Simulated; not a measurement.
The numbers below are computed, except where a source is named.
Ra III, 86 electrons, occupied as [Rn].

Code: a radial shooting solver on a logarithmic mesh with Libxc functionals. Model: non-relativistic Kohn-Sham, exchange-only LDA, spin-polarised, spherical densities, point nucleus; relativity is left out, which matters for an element this heavy.

Energy parts (eV):
total: -628011.51
kinetic: 628011.51
electron-nucleus: -1490568.91
Hartree: 245053.77
exchange: -10507.88

Orbitals (lengths in bohr, moments of r in powers of bohr; r(max) is where P^2 peaks):
\begin{tabular}{lrrr}
orbital & occ. & eigenvalue (eV) & r(max) \\ \hline
1s & 2 & -91513.02 & 0.01142 \\
2s & 2 & -15712.61 & 0.06186 \\
2p & 6 & -15179.54 & 0.04788 \\
3s & 2 & -3890.443 & 0.1678 \\
3p & 6 & -3631.665 & 0.1573 \\
3d & 10 & -3146.811 & 0.1228 \\
4s & 2 & -948.9054 & 0.3684 \\
4p & 6 & -831.7766 & 0.3655 \\
4d & 10 & -613.7332 & 0.3539 \\
4f & 14 & -313.6829 & 0.3039 \\
5s & 2 & -203.9396 & 0.7722 \\
5p & 6 & -160.6346 & 0.8010 \\
5d & 10 & -86.4573 & 0.8787 \\
6s & 2 & -38.4543 & 1.701 \\
6p & 6 & -27.0632 & 1.889 \\
\end{tabular}

The highest occupied level is 6p at -27.063 eV. The density falls to 0.001 e/bohr^3 at r = 4.02 bohr.

The run behind this took 0.2 s (wall time) on one thread (processor not recorded).
